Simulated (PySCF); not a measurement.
- NMR shieldings at PBE0/pcSseg-1/GIAO
- structure optimised with GFN2-xTB
- run in PySCF 2.14
- isolated molecule, one averaged value for each set of equivalent atoms, non-relativistic, one conformer

References, each an isolated molecule treated in the same way: 1H (σ = 31.72 ppm) and 13C (σ = 186.93 ppm) vs TMS. Shifts are as computed. Against solution values, carbons near 30 ppm lie about +3 ppm off and those near 130 ppm about +5 ppm. Of 1211 compounds with measured shifts, 218 miss one by over three times the rms of a fit or turn the order of signals round; such compounds aren't used in these exercises. OH and NH positions are gas-phase values without hydrogen bonding to other molecules.

(1) Order these molecules by the shift of their most deshielded carbon, lowest δ first.
A. Cc1c[nH]c(C2CC2)p1
B. COC1(C)C(=O)C=CC1=O
C. C=C1C(C#N)=C1OC=O
D. N#C[C@@H]1OC[SiH2]N[Si@H]1N

(2) Order these molecules by the shift of their most shielded carbon, lowest δ first.
A. N#C[C@@H]1OC[SiH2]N[Si@H]1N
B. C=C1C(C#N)=C1OC=O
C. Cc1cn(C)cp1
D. COC1(C)C(=O)C=CC1=O

(3) How many 13C and 1H signals does each give (equivalence by symmetry and fast rotation, but not about amide C–N or C=N bonds)? `Cc1cn(C)cp1`, `C=C1C(C#N)=C1OC=O`, `N#C[C@@H]1OC[SiH2]N[Si@H]1N`, `Cc1c[nH]c(C2CC2)p1`, `COC1(C)C(=O)C=CC1=O`

Results:

(1) D (121.6 ppm, nitrile carbon), C (159.9 ppm, ester carbonyl carbon), A (183.7 ppm, substituted aromatic carbon next to a ring nitrogen), B (210.9 ppm, ketone carbonyl carbon).

(2) C (18.3 ppm, methyl carbon on an aromatic ring), D (27.4 ppm, methyl carbon), A (55.4 ppm, sp3 CH2 bonded to O and Si), B (72.1 ppm, terminal =CH2 carbon).

(3) Cc1cn(C)cp1: 5 C, 4 H; C=C1C(C#N)=C1OC=O: 6 C, 3 H; N#C[C@@H]1OC[SiH2]N[Si@H]1N: 3 C, 8 H; Cc1c[nH]c(C2CC2)p1: 6 C, 6 H; COC1(C)C(=O)C=CC1=O: 5 C, 3 H.

Time and hardware: 5 timed runs behind this (PBE0/pcSseg-1 NMR shielding; inputs of 12 to 19 atoms) took 19 s to 2.3 min of wall time each (median 56 s), on one thread of AMD EPYC 7B13 or Arm Neoverse V1 (where recorded). Some hosts were shared with other jobs.
